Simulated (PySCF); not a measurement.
Compounds:
1. `C[C@@H]1[SiH2]C[C@H]2[SiH2]O[SiH2][C@@H]12`, C5H14OSi3
2. SMILES C=C1OC=C([SiH3])C1(F)F, C5H6F2OSi
3. SMILES C=NC(=C)CCF, C5H8FN
4. SMILES FC(/C(=C\C#C)O[SiH3])F, C5H6F2OSi
5. SMILES C=C[C@@H]1CC=CCC1, C8H12
6. `C=C(CC)[C@H]1[C@@H]2C[C@@H]21`, C8H12

Level of theory: GFN2-xTB structure, NMR shieldings at PBE0/pcSseg-1/GIAO, in PySCF (non-relativistic Hamiltonian, one averaged value for each set of equivalent atoms, gas phase, one computed conformer).

Referencing at the same level of theory: 1H, 13C vs TMS. Shifts are as computed. Against solution values, carbons near 30 ppm lie about +3 ppm off and those near 130 ppm about +5 ppm. Of 1211 compounds with measured shifts, 218 miss one by over three times the rms of a fit or turn the order of signals round; such compounds aren't used in these exercises.

(1) Which show a 1H signal below 0.7 ppm from a carbon-bound hydrogen?

(2) Which show a 1H signal between 6.5 and 9 ppm from a carbon-bound hydrogen?

(3) Which give exactly 7 13C signals?

Results:

(1) 6 (0.23: hydrogen on a three-membered-ring carbon).

(2) 2 (6.83: hydrogen on an alkene carbon bearing oxygen); 3 (7.67, 6.99: hydrogen on a C=N carbon); 4 (7.35: hydrogen on an allylic sp3 CH bonded to 2 F).

(3) 6 (δ 159.0, 119.4, 47.8, 37.3, 26.4, 15.8, 4.1).

Run times: 6 timed runs behind this (PBE0/pcSseg-1 NMR shielding; inputs of 15 to 23 atoms) needed 27 s to 3.4 min of wall time each (median 36 s), on one thread of various Arm Neoverse and Intel Xeon processors (where recorded). Some hosts were shared with other jobs, which can slow a run.
